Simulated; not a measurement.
`[CH3][In]([F])[Cl]` → `[CH2]` (triplet) + `[F][InH][Cl]` at 600 K and 1 bar (formal loss of a carbene).

Program: an electronic-structure code. Geometries: PBE0-D4/def2-TZVP. ΔE: electronic, gas phase. CCSD(T)/CBS is the MP2 limit (def2-TZVPP, def2-QZVPP) plus CCSD(T) − MP2 in def2-TZVPP, frozen cores. This one scheme is used for every species. Triplets are unrestricted, without spin–orbit coupling. Elements past krypton have def2 core potentials. For In outer-core shells are correlated without core-valence functions, which leaves a few kJ/mol of doubt a bond.

```tsv
species	CCSD(T)/CBS energy (Eh)	H − E (kJ/mol)	S (J/(mol·K))
`[CH3][In]([F])[Cl]`	-789.33016	152.3	437.8
`[CH2]` (triplet)	-39.09499	66.5	220.8
`[F][InH][Cl]`	-750.05448	58.6	356.7
```

H − E and S are ideal-gas, rigid-rotor, harmonic terms from PBE0-D4/def2-TZVP, for one conformer and one mirror image of each species, with the whole ground term of open shells counted as degenerate. 1 Eh = 2625.50 kJ/mol, R = 8.31446 J/(mol·K).

Q: By hand: ΔE, ΔH, ΔS and ΔG.

A: ΔE = (-39.09499) + (-750.05448) − (-789.33016) = 0.18069 Eh = 474.4 kJ/mol. Δ(H − E) = 66.5 + 58.6 − 152.3 = -27.2, so ΔH = 447.2 kJ/mol. ΔS = 220.8 + 356.7 − 437.8 = 139.7 J/(mol·K). ΔG = 447.2 − 600 × (139.7)/1000 = 363.4 kJ/mol.

Q: By hand: the equilibrium constant, and the temperature at which ΔG would vanish if ΔH and ΔS stayed fixed.

A: log₁₀ K = −ΔG/(RT ln 10) = -31.6. ΔG = 0 at ΔH/ΔS = 3201 K, far beyond where these terms or the molecules hold.

The number of gas molecules changes by +1, which sets the sign of ΔS. A doubt of 5 kJ/mol in ΔE shifts log₁₀ K by 0.4 here. Other conformers and mirror images would add mixing entropy, several J/(mol·K) or more a flexible species. Modes under 60 cm⁻¹, often nearly free rotors, make the harmonic entropy too high. A triplet takes part, so the spin changes. These are equilibria of isolated gas molecules and say nothing of rates. Largest T1 diagnostic: 0.015 (customary marks: 0.02 for closed shells, 0.045 for open ones).

Wall-clock times of runs on species here (3 to 7 atoms): PBE0-D4/def2-TZVPP single point (3 runs), 0.5 to 2.3 s each on 2 to 4 threads; PBE0-D4/def2-TZVP relaxation (3 runs), 2.4 to 21 s each on 2 to 4 threads; CCSD(T)/def2-TZVPP single point (3 runs), 1 to 60 s each on 2 to 4 threads; CCSD(T)/def2-QZVPP single point, 5.5 s on 2 threads; MP2/def2-QZVPP single point (2 runs), 3.3 to 11 s each on 2 to 4 threads; PBE0-D4/def2-TZVP vibrational analysis (3 runs), 1.9 to 81 s each on 2 to 4 threads. The processor was AMD EPYC 7R13 (where recorded). Some hosts were shared with other jobs. The program was a development build.
